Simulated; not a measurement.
**Question.** Name a neutral molecule of C, F, O and H with LUMO energy (ωB97M-V/def2-TZVPP) between 2.70 and 3.00 eV and LUMO energy (PBE/def2-TZVPP) between 0.10 and 0.40 eV (PBE0-D4/def2-TZVP geometry).

**Answer.** `FCOC(F)C(F)F` (2.88 eV, 0.18 eV); `FC(F)C1CO1` (2.98 eV, 0.39 eV); `COC(F)C(F)F` (2.74 eV, 0.36 eV); `FCCOC(F)(F)F` (2.85 eV, 0.14 eV); `FC[C@@H](F)[C@@H](F)OC(F)F` (2.80 eV, 0.20 eV). Other molecules can fit too; these were computed, each in one conformer that needn't be the lowest.

Wall times of runs on species here: PBE0-D4/def2-TZVP vibrational analysis (3 runs), 2.2 to 5.8 min each. They ran on 2 to 8 threads of AMD EPYC 7R13 or Arm Neoverse V2 (where recorded), plus one NVIDIA H100 GPU for one of the runs. Some shared hosts and GPUs; development build.
